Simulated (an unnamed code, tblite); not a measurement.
Removing and adding an electron: mu-SMe-B2H5 (CH8B2S). The state is a singlet with charge 0. Geometry: B3LYP-D4/def2-SVP. The unnamed code, gas phase; energy differences of separate SCF runs; the oxidised species was run as a doublet alone; the reduced species was run as a doublet alone.

```xyz
12

B    -0.759    0.233   -1.167
S     0.496   -0.956   -0.322
C    -0.127   -1.103    1.393
B     0.973    0.901   -0.476
H    -0.151    1.414   -0.992
H    -1.772    0.358   -0.528
H    -0.788    0.063   -2.356
H    -0.837   -1.940    1.428
H    -0.622   -0.173    1.695
H     0.728   -1.309    2.050
H     1.814    1.067   -1.319
H     1.047    1.445    0.595
```

The xTB rows come from tblite. HOMO above LUMO, or a gap near zero within one spin, warns that the state may not be the lowest or that an electron is smeared out.

```tsv
level	−HOMO (eV)	vertical IE (eV)	−LUMO (eV)	vertical EA (eV)	HOMO–LUMO gap (eV)	IE − EA (eV)	remarks
GFN1-xTB	12.08	15.15	5.73	2.18	6.35	12.97	–
GFN2-xTB	10.97	13.88	5.18	2.22	5.80	11.66	–
PBE0-D4/def2-TZVP	8.65	10.73	-0.37	–	9.02	–	–
PBE0-D4/def2-TZVPD	8.65	–	0.07	-0.71	8.58	–	HOMO above zero (-1 doublet)
```

Question: Estimate the rows for PBE-D4/def2-TZVP, PBE-D4/def2-TZVPD, r2SCAN-D4/def2-TZVP, r2SCAN-D4/def2-TZVPD.

Answer: 
| level | −HOMO (eV) | vertical IE (eV) | −LUMO (eV) | vertical EA (eV) | HOMO–LUMO gap (eV) | IE − EA (eV) | remarks |
| --- | --- | --- | --- | --- | --- | --- | --- |
| PBE-D4/def2-TZVP | 7.44 | 10.48 | 0.63 | – | 6.81 | – | gap within one spin near zero (+1 doublet) |
| PBE-D4/def2-TZVPD | 7.45 | – | 0.84 | -0.60 | 6.61 | – | HOMO above zero (-1 doublet) |
| r2SCAN-D4/def2-TZVP | 7.70 | 10.59 | 0.32 | – | 7.38 | – | – |
| r2SCAN-D4/def2-TZVPD | 7.71 | – | 0.44 | -0.77 | 7.26 | – | HOMO above zero (-1 doublet) |

   A HOMO above zero means that the electron is unbound at that level or that self-interaction error raises the level; the energy of removing that electron tells which. Raw xTB energy differences between charge states are shifted by several eV; the methods need an empirical correction for them. A negative affinity means that the extra electron isn't bound; its size then hangs on the basis.

Run times (inputs of 12 atoms), wall time, on Intel Xeon at 2.7 GHz: PBE0-D4/def2-TZVP single point in the unnamed code (2 runs), 2 to 4.3 s each on 4 threads; PBE-D4/def2-TZVPD single point in the unnamed code (2 runs), 2.5 to 11 s each on 4 threads; PBE0-D4/def2-TZVPD single point in the unnamed code (2 runs), 3.3 to 17 s each on 4 threads. The times give a sense of scale, and aren't a controlled comparison. The hosts were shared, and the unnamed code was a development build.
